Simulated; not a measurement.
The same path of BCl2H2N + H2 (8 atoms, charge 0, multiplicity 1) was run 3 times with different band settings. Lost on the way: H7–H8. Made: B1–H7, N2–H8.

All numbers below come from an electronic-structure code, RKS PBE-D4/6-31G*.

Relaxed end points:

```xyz
8
Properties=species:S:1:pos:R:3
B 0.100 -0.703 0.158
N 0.018 -0.274 1.487
H -0.856 -0.278 2.009
H 0.830 0.052 2.006
Cl 1.661 -0.675 -0.691
Cl -1.360 -1.266 -0.686
H -0.665 3.166 1.254
H -0.519 2.431 1.194
```

```xyz
8
Properties=species:S:1:pos:R:3
B -0.019 0.445 0.055
N -0.169 0.331 1.683
H -0.293 -0.657 1.952
H 0.673 0.690 2.154
Cl 1.497 -0.552 -0.321
Cl -1.598 -0.277 -0.591
H 0.109 1.615 -0.214
H -0.991 0.859 2.012
```

Common settings: movable images 7; climbing image yes; optimiser quadratic models (default); start path through a guess of the saddle point; force threshold 0.05 eV/Å; iteration limit 60; end points relaxed.

| run | spring |
| --- | --- |
| 1 | 5.0 eV/Å² |
| 2 | 2.0 to 10.0 eV/Å², energy-weighted |
| 3 | 0.1 eV/Å² |

Task: What does each run give, and how far can it be trusted?

Result: Run 1: converged after 16 iterations, highest image 1.746 eV above the first end. The profile has 2 maxima (images 4, 6) with wells between them (image 5): this band takes more than one step, which may be the mechanism or a detour left from its start path. Neighbouring images differ by up to 1.7 eV, so the band resolves the path poorly. A vibrational analysis at the climbing image gives one clearly imaginary mode, 1290i cm⁻¹: a first-order saddle point.
Run 2: converged after 14 iterations, highest image 1.746 eV above the first end. Another band between the same ends (7 images) ends at a top of the same energy, where a vibrational analysis finds 1 clearly imaginary mode.
Run 3: converged after 15 iterations, highest image 1.746 eV above the first end. Neighbouring images differ by up to 1.4 eV, so the band resolves the path poorly. Another band between the same ends (7 images) ends at a top of the same energy, where a vibrational analysis finds 1 clearly imaginary mode.
The orbitals stay closed-shell, which can raise the energy where a bond breaks towards radicals; this wasn't checked here.

Wall-clock times: PBE-D4/6-31G* relaxation (2 runs, 8 atoms), 24 to 50 s each; PBE-D4/6-31G* vibrational analysis, 49 s; PBE-D4/6-31G* path search (3 runs, 8 atoms), 2.9 to 3.7 min each. They ran on one thread of Intel Xeon Platinum 8488C (Sapphire Rapids). Launch command: `dft run input.yaml --threads 1 --pin off --max-ram 2048MiB --backend cpu --events-out ev --progress --plain --runs-dir out`. This isn't a like-for-like benchmark. The hosts were shared with other jobs. The program was a development build.
